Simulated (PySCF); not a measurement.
**Removing an electron from `[H]/N=C\[SiH2]C(C)C`**

Species: C4H11NSi.
Numbering: `[H]/[N:6]=[CH:5]\[SiH2:4][CH:2]([CH3:1])[CH3:3]` (hydrogens: H7, H8, H9 on C1; H10 on C2; H11, H12, H13 on C3; H14, H15 on Si4; H16 on C5; H17 on N6)

Geometry (PBE0-D3(BJ)/def2-SVP, Å), atoms numbered from 1 in this order:
```
atom  x, y, z in Å
C1    -0.4081    1.2107    0.9507
C2    -0.4720    0.1398   -0.1377
C3    -1.6741   -0.7865    0.0398
Si4    1.1506   -0.8363   -0.2237
C5     2.6044    0.3397   -0.5649
N6     3.5564    0.6290    0.2308
H7    -1.3265    1.8209    0.9599
H8    -0.3092    0.7562    1.9508
H9     0.4439    1.8948    0.8134
H10   -0.5618    0.6435   -1.1192
H11   -1.7445   -1.5345   -0.7654
H12   -2.6166   -0.2134    0.0446
H13   -1.6211   -1.3320    0.9967
H14    1.4325   -1.5021    1.0907
H15    1.0742   -1.8752   -1.2997
H16    2.6223    0.8599   -1.5444
H17    3.4585    0.1048    1.1106
```

Level: CAM-B3LYP/def2-SVPD (PySCF). Frontier orbitals with their largest atomic shares (Löwdin; up to four atoms above 4 %):

```tsv
orbital	ε (eV)	main atoms
HOMO−3	-11.16	N6 26 %, C5 21 %, Si4 10 %, C1 10 %
HOMO−2	-10.82	Si4 19 %, N6 17 %, C5 14 %, H14 13 %
HOMO−1	-9.72	C2 28 %, Si4 19 %, C1 8 %, N6 8 %
HOMO	-8.55	?
LUMO	0.24	N6 35 %, C5 33 %, Si4 12 %, H16 5 %
LUMO+1	1.23	Si4 20 %, C3 12 %, C1 11 %, C5 6 %
LUMO+2	1.47	Si4 21 %, C3 12 %, C5 11 %, H14 10 %
```

Question: What vertical ionisation energy does ΔSCF give, and how far is −ε(HOMO) from it?

Answer: ΔSCF: 9.41 eV (908 kJ/mol; threshold wavelength 132 nm); ⟨S²⟩ of the doublet left behind is 0.760, against 0.75 for a pure doublet. −ε(HOMO) is 8.55 eV, 0.86 eV below it. In exact Kohn–Sham theory the two would be equal; CAM-B3LYP (range-separated hybrid) falls short of its own ΔSCF value by 9 %.

Question: On which atoms does the HOMO lie?

Answer: N6 (C=N nitrogen) 48 %, C5 (C=N carbon) 20 %, Si4 (SiH2 silicon) 11 %, H17 (N–H hydrogen) 7 %. The HOMO−1 lies 1.17 eV lower.

Question: Shift the occupied levels rigidly so that −ε(HOMO) equals the ΔSCF value. What binding energies result?

Answer: The shift is +0.86 eV: HOMO 9.41, HOMO−1 10.58, HOMO−2 11.68, HOMO−3 12.02 eV. A rigid shift is only a rough guide to the deeper ionisations.

Question: How many of the 10 lowest singlet excitations (vertical TDDFT, same level) lie below the ionisation energy?

Answer: All 10; they run from 4.34 to 8.16 eV.

Question: What kinetic energy would electrons from this vertical process carry with He II light (40.814 eV)?

Answer: 40.81 − 9.41 = 31.40 eV.

The structure is a single PBE0-D3(BJ)/def2-SVP conformer in the gas phase; no vibrational or solvent corrections.

Time and hardware: the TDDFT CAM-B3LYP/def2-SVPD run behind this (17 atoms in its input) needed 4.5 min of wall time on one thread of Intel Xeon at 2.7 GHz, with a peak memory of 1 GiB. The host was shared with other jobs.
